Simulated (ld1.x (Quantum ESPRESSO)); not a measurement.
# Pseudopotential generation for chromium (Cr): PAW, PBE, scalar-relativistic.

ld1.x (Quantum ESPRESSO) 7.5 input, shortened:

```
&input
   title='Cr', zed=24., rel=1, dft='PBE', iswitch=3,
   config='[Ar] 3d5 4s1 4p0'
 /
 &inputp
   pseudotype=3, lpaw=.true., tm=.true., lloc=-2, rcloc=1.85,
   nlcc=.true.,
   which_augfun='PSQ', rmatch_augfun_nc=.true.
 /
6
4S  1  0   1.00   0.00  3.05  3.25  0.0
4S  1  0   0.00   0.65  3.05  3.25  0.0
4P  2  1   0.00   0.00  3.10  4.10  0.0
4P  2  1   0.00   1.00  3.10  4.10  0.0
3D  3  2   5.00   0.00  0.95  1.30  0.0
3D  3  2   0.00   4.15  0.95  1.30  0.0
 &test
   configts(1)='3d5 4s1 4p0'
 /
```

All-electron outer shells of the reference configuration (PBE, scalar-relativistic, ld1.x):

```json
{"shell": "3s", "level (eV)": "-73.99", "outermost node (bohr)": "0.36", "outermost maximum (bohr)": "0.78"}
{"shell": "3p", "level (eV)": "-45.44", "outermost node (bohr)": "0.33", "outermost maximum (bohr)": "0.80"}
{"shell": "4s", "level (eV)": "-4.01", "outermost node (bohr)": "1.12", "outermost maximum (bohr)": "2.74"}
{"shell": "3d", "level (eV)": "-2.91", "outermost node (bohr)": "–", "outermost maximum (bohr)": "0.84"}
{"shell": "4p", "level (eV)": "-0.99", "outermost node (bohr)": "1.25", "outermost maximum (bohr)": "3.94"}
```

Calculated quality:

```json
{
 "Cutoffs needed": "60 Ry and 100 Ry (the cutoffs (Ry, on a coarse ladder) from which the occupation-weighted sum of valence levels, in a spherical-Bessel basis at the reference potential, stays within 10 and 1 mRy of its value at 400 Ry)",
 "Ghost test": "no extra level below or beside the all-electron valence levels (s, p, d, f tested) (spherical-Bessel basis up to 400 Ry, 20 bohr box)",
 "Largest excitation error": "-3247 meV (all-electron minus pseudo) for 3d2 4s0 4p0, out of 7 test configurations",
 "Lowest eigenvalue of the overlap operator": "0.35 (p channel)",
 "Density cutoff estimated by the generator": "439 Ry"
}
```

Generation and tests took about 1.9 s on one core of a shared server CPU.
